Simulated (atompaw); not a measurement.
# Scattering properties, PAW (atompaw) potential for Th (Z = 90)

thorium (Th), PAW, made with atompaw 4.2.0.5 (LDA (PW92), scalar-relativistic). Core [Xe] 4f14 5d10, reference 5f0 6s2 6p6 6d1 7s0 7p0 (charge +3). Waves: 6s (bound): rc 2.40 bohr; 7s (bound, empty): rc 2.20 bohr; 6p (bound): rc 3.00 bohr; 7p (bound, empty): rc 3.00 bohr; 6d (bound): rc 3.00 bohr; 6d channel at 2.1 Ry: rc 3.00 bohr; 5f (bound, empty): rc 3.00 bohr; 5f channel at 0.1 Ry: rc 3.00 bohr. Local part: troulliermartins scheme with l = 4 at 0 Ry, radius 2.85 bohr. Core correction: smooth core density matched at 2.35 bohr. Augmentation charge: sinc compensation charge, radius 2.20 bohr; PAW radius 3.00 bohr; waves and projectors: custom polynom vanderbiltortho.

The phase is arctan(r·u′/u) with u = r·R(r), unwrapped; energies in Ry, scanned from -7 to 5 Ry. A pole is an energy at which the radial function vanishes at the test radius. The pseudo phase is shifted by a multiple of π to meet the all-electron one at the reference energy, and phase errors are pseudo minus all-electron; the curves can meet again beyond the range given. Levels narrower than the energy grid can be missing from the lists of poles.

```csv
channel,radius (bohr),reference energy (Ry),"poles, all-electron","poles, pseudo",unbroken range about the reference energy with phases within 0.05 rad,phase error 1 Ry above the reference energy (rad)
s,3.02,-1.62,"-4.96, 1.01","-4.96, 1.04, 3.32",below 2.8,+0.001
p,3.02,-1.19,"-3.09, 2.78","-3.09, 2.54",below 3.5,-0.006
d,3.02,-1.70,-0.77,-0.77,the whole range,-0.001
f,3.02,-1.92,"-1.80, 2.34","-1.80, 2.70",below 3.2,+0.005
```

Phases in the d channel:

```tsv
E (Ry)	all-electron	pseudo
-7.00	1.423	1.423
-6.76	1.419	1.419
-6.52	1.415	1.415
-6.28	1.411	1.411
-6.04	1.406	1.406
-5.80	1.401	1.401
-5.56	1.395	1.395
-5.32	1.389	1.388
-5.08	1.381	1.381
-4.84	1.373	1.373
-4.60	1.363	1.363
-4.36	1.352	1.352
-4.12	1.339	1.339
-3.88	1.323	1.323
-3.64	1.304	1.303
-3.40	1.278	1.278
-3.16	1.244	1.244
-2.92	1.196	1.196
-2.68	1.122	1.121
-2.44	0.989	0.988
-2.20	0.700	0.699
-1.96	-0.029	-0.030
-1.72	-0.891	-0.891
-1.48	-1.260	-1.261
-1.24	-1.422	-1.423
-1.00	-1.512	-1.513
-0.76	-1.573	-1.573
-0.52	-1.618	-1.619
-0.28	-1.657	-1.657
-0.04	-1.692	-1.693
0.20	-1.729	-1.730
0.44	-1.769	-1.770
0.68	-1.817	-1.818
0.92	-1.879	-1.881
1.16	-1.968	-1.970
1.40	-2.110	-2.112
1.64	-2.370	-2.371
1.88	-2.879	-2.880
2.12	-3.575	-3.575
2.36	-4.033	-4.034
2.60	-4.265	-4.266
2.84	-4.393	-4.394
3.08	-4.472	-4.475
3.32	-4.527	-4.530
3.56	-4.567	-4.570
3.80	-4.598	-4.602
4.04	-4.622	-4.627
4.28	-4.643	-4.649
4.52	-4.661	-4.668
4.76	-4.676	-4.685
5.00	-4.690	-4.701
```

Timing: the atompaw run behind this took 11 s of wall time on one thread (processor not recorded).
